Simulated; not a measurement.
Reactions of `NCBF`.

Computed with an electronic-structure code on PBE0-D4/def2-TZVP structures; ΔE is electronic, products minus reactants. CBS: MP2 limit from def2 TZ/QZ plus the TZ coupled-cluster correction, frozen cores. This one scheme is used for every species. DFT in def2-TZVPP. def2 core potentials past Kr. For Ge, Te outer-core shells are correlated without core-valence functions, which leaves a few kJ/mol of doubt a bond. Scalar relativity is left out up to krypton. One conformer a species, not always the lowest. Close contacts that the SMILES don't draw, and that count in the energies: F···Al 2.04 Å in `[OH][AlH][S]BF`.

```json
{"reaction": "`NCBF` + `[OH][AlH][SH]` → `[OH][AlH][S]BF` + CH₃NH₂", "CCSD(T)/CBS(def2) (kJ/mol)": "-87"}
{"reaction": "`NCBF` + CH₃OH → `COBCN` + H–F", "CCSD(T)/CBS(def2) (kJ/mol)": "-2"}
{"reaction": "`NCBF` + `CCN` → `CCNCN` + `BF`", "CCSD(T)/CBS(def2) (kJ/mol)": "54"}
{"reaction": "`NCBF` + H–F → `FBCF` + NH₃", "CCSD(T)/CBS(def2) (kJ/mol)": "22"}
{"reaction": "`NCBF` + `OBO` → `OBOBF` + CH₃NH₂", "CCSD(T)/CBS(def2) (kJ/mol)": "?"}
{"reaction": "`NCBF` + H₂Te → `NCB[TeH]` + H–F", "CCSD(T)/CBS(def2) (kJ/mol)": "68"}
{"reaction": "`NCBF` + `[F][GeH2][O][GeH3]` → `F[BH][GeH2][F]` + `NC[O][GeH3]`", "CCSD(T)/CBS(def2) (kJ/mol)": "?"}
{"reaction": "`NCBF` + H₂ → `BF` + CH₃NH₂", "CCSD(T)/CBS(def2) (kJ/mol)": "-12"}
{"reaction": "`NCBF` + `[NH2][AlH2]` → `NC[NH][AlH2]` + `BF`", "CCSD(T)/CBS(def2) (kJ/mol)": "64"}
{"reaction": "`NCBF` + silanol → `FBO[SiH3]` + CH₃NH₂", "CCSD(T)/CBS(def2) (kJ/mol)": "?"}
```

Question: Fill in the missing values. (Best estimate.)

Answer: Computed: `NCBF` + `OBO` → `OBOBF` + CH₃NH₂: -118.4 kJ/mol; `NCBF` + `[F][GeH2][O][GeH3]` → `F[BH][GeH2][F]` + `NC[O][GeH3]`: +136.5 kJ/mol; `NCBF` + silanol → `FBO[SiH3]` + CH₃NH₂: -145.4 kJ/mol.

Largest T1 diagnostic: 0.014, for `[OH][AlH][S]BF`.

Wall times of runs on species here (2 to 15 atoms): PBE0-D4/def2-TZVPP single point (24 runs), 0.05 to 4.9 s each on 2 to 4 threads; PBE0-D4/def2-TZVP relaxation (24 runs), 0.15 to 77 s each on 2 to 4 threads; CCSD(T)/def2-TZVPP single point (24 runs), 0.1 s to 14 min each on 2 to 4 threads, plus one NVIDIA H100 GPU for one of the runs; PBE0-D4/def2-TZVP vibrational analysis (18 runs), 0.15 s to 3.2 min each on 2 threads. They ran on various AMD EPYC and Arm Neoverse processors (where recorded). Some hosts and some GPUs were shared, so the times are rough. The program was a development build.
